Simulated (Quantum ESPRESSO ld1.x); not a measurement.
All-electron atom: the fermium ion Fm74+ in [Ar] 3d8. All-electron calculation, Dirac Kohn-Sham, PBEsol, spin-unpolarised, spherical densities, point nucleus; open shells are shared between the two j in proportion to 2j + 1. Program: ld1.x of Quantum ESPRESSO 7.5.

Unscreened Slater integrals over Kohn-Sham orbitals (eV). Large and small components are both included.

| integral | value |
|---|---|
| F0(3d5/2,3d5/2) | 203.26 |
| F2(3d5/2,3d5/2) | 105.10 |
| F4(3d5/2,3d5/2) | 67.991 |
| F0(3d5/2,3d3/2) | 207.68 |
| F2(3d5/2,3d3/2) | 106.33 |
| G2(3d5/2,3d3/2) | 102.33 |
| G4(3d5/2,3d3/2) | 66.142 |
| F0(3d5/2,3p3/2) | 188.66 |
| F2(3d5/2,3p3/2) | 89.727 |
| G1(3d5/2,3p3/2) | 93.222 |
| G3(3d5/2,3p3/2) | 62.910 |
| F0(3d5/2,3p1/2) | 204.11 |
| G3(3d5/2,3p1/2) | 73.725 |
| F0(3d5/2,3s1/2) | 196.80 |
| G2(3d5/2,3s1/2) | 82.961 |
| F0(3d3/2,3d3/2) | 212.54 |
| F2(3d3/2,3d3/2) | 108.08 |
| F0(3d3/2,3p3/2) | 192.18 |
| F2(3d3/2,3p3/2) | 89.107 |
| G1(3d3/2,3p3/2) | 89.732 |
| G3(3d3/2,3p3/2) | 60.503 |
| F0(3d3/2,3p1/2) | 208.72 |
| G1(3d3/2,3p1/2) | 116.19 |
| F0(3d3/2,3s1/2) | 200.76 |
| G2(3d3/2,3s1/2) | 81.353 |
| F0(3p3/2,3p3/2) | 180.49 |
| F2(3p3/2,3p3/2) | 88.907 |
| F0(3p3/2,3p1/2) | 192.90 |
| G2(3p3/2,3p1/2) | 86.094 |
| F0(3p3/2,3s1/2) | 186.85 |
| G1(3p3/2,3s1/2) | 118.77 |
| F0(3p1/2,3p1/2) | 209.77 |
| F0(3p1/2,3s1/2) | 201.25 |
| G1(3p1/2,3s1/2) | 121.62 |
| F0(3s1/2,3s1/2) | 194.61 |

The calculation behind this took 0.61 s of wall time on one thread (processor not recorded).
